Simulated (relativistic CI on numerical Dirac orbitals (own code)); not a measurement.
## What each ingredient does to the levels of Hs85+

Base calculation: Dirac-Coulomb-Breit CI, KLI orbitals optimised for each configuration, a model potential for QED, unscaled Slater integrals.

Configuration list (outside the closed core [Ne]): 3s2 3p6 3d5, 3s2 3p5 3d6, 3s2 3p4 3d7, 3s 3p6 3d6, 3p6 3d7, 3s 3p5 3d7, 3s2 3p6 3d4 4s, 3s2 3p6 3d4 4p, 3s2 3p4 3d6 4s, 3s2 3p5 3d5 4s, 3s2 3p6 3d4 4f, 3s2 3p6 3d3 4s2, 3s2 3p6 3d4 5s, 3p6 3d6 4s, 3p6 3d5 4s2. Levels of other configurations are missing.

Variants: (1) valence Slater integrals scaled by 0.9; (2) Breit term removed. Shifts of the energy above 3s2 3p6 3d5 2D_5/2, in eV, for the lowest level and the first level of each name with at least 55 % of one term (blank where a level changes its place among those of its configuration and J or its character, or is not in the variant):

```tsv
Level	Base	Δ(1)	Δ(2)
3s2 3p6 3d5 2D_5/2	0.00	0.00	0.00
3s2 3p6 3d5 2D_3/2	476.63	-5.18	+5.39
3s2 3p6 3d5 4G_9/2	829.70	+0.52	+19.81
3s2 3p6 3d5 2I_13/2	830.45	-0.32	+26.90
3s2 3p6 3d5 4D_1/2	843.00	-0.02	+12.83
3s2 3p6 3d5 4F_5/2	861.42	-1.92	+13.82
3s2 3p6 3d5 2P_3/2	912.61	-6.89	+12.91
3s2 3p5 3d6 4H°_13/2	1341.56	+4.79	+27.11
3s2 3p5 3d6 4I°_15/2	1352.07	+3.31	+30.91
```

At this charge energies of transitions that change n are usually good to better than 1 %, and those within a shell (Δn = 0) to a few per cent.

Ionisation energy from the two ground configurations alone: base 12251.4 eV; Breit term removed 12260.4 eV. The NIST ASD value (theoretical) is 12250 eV.

LS names give the leading component of a level, which can be under half, so a name can repeat, a term be missing and a line seem to break the LS rules.

Timing: 3 timed runs behind this took 1.4 to 1.6 s of wall time each, on one thread (processor not recorded).
